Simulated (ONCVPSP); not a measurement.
**LDA (Perdew-Wang 92) ONCV dataset for No, fully relativistic all-electron reference.**

* Element: nobelium
* Generator: ONCVPSP 4.0.1
* Type: optimised norm-conserving Vanderbilt (ONCV)
* Functional: LDA (Perdew-Wang 92)
* Relativity: fully relativistic
* Frozen core: [Xe] 4f14 5d10
* Valence charge: 24
* Reference configuration: 5f14 6s2 6p6 6d0.5 7s1.5
* Partial waves: 6s+7s: rc 1.60 bohr, ncon 3, nbas 6, qcut 5.9 1/bohr, 2 projectors; 6p: rc 1.55 bohr, ncon 5, nbas 10, qcut 5.8 1/bohr, 2 projectors, debl 0.8 Ha; 6d: rc 4.00 bohr, ncon 4, nbas 9, qcut 3.7 1/bohr, 3 projectors, debl 3.2 Ha; 5f: rc 1.40 bohr, ncon 4, nbas 8, qcut 10.4 1/bohr, 2 projectors, debl 2.1 Ha
* Local potential: polynomial inside 1.05 bohr (lpopt 5, dvloc0 2 Ha)
* Core correction: none

Open shells are filled in proportion to 2j + 1.

In the p channel the program set the typed energies aside and used -0.827, 0.250 Ha (j = l + 1/2; the other j can differ).

All-electron outer shells of the reference configuration (LDA (PZ), scalar-relativistic, ld1.x):

| shell | level (eV) | outermost node (bohr) | outermost maximum (bohr) |
| --- | --- | --- | --- |
| 5d | -146.68 | 0.36 | 0.65 |
| 6s | -64.47 | 0.64 | 1.09 |
| 6p | -26.02 | 0.73 | 1.35 |
| 5f | -6.11 | 0.36 | 0.79 |
| 7s | -4.53 | 1.45 | 3.08 |
| 6d | -0.60 | 0.88 | 2.46 |

Task: Does the generator finish with these settings?

Result: Yes, a potential is produced and its reference levels are reproduced.

Task: Estimate the cutoffs (Ha) at which the residual kinetic energy of the hardest occupied pseudo-wave falls to 1 and 0.1 mHa per electron.

Result: 79 Ha and 135 Ha.

Task: Does the potential have ghost states?

Result: Ghosts flagged at negative energy: s at -180.1 eV; GHOST(+) flagged for p3/2 at 6.9 eV, d5/2 at 26.1 eV, d3/2 at 47.9 eV, p1/2 at 120.3 eV, d5/2 at 180.3 eV and 1 more. A true bound ghost makes a file unfit for plane-wave use.

Its largest configuration-test error is +0.4 meV (5f14 6s2 6p6 6d0 7s2). 3 of 4 tests not solved or not reliable.

Run time: the ONCVPSP run behind this took 14 s (wall time) on one thread (processor not recorded).
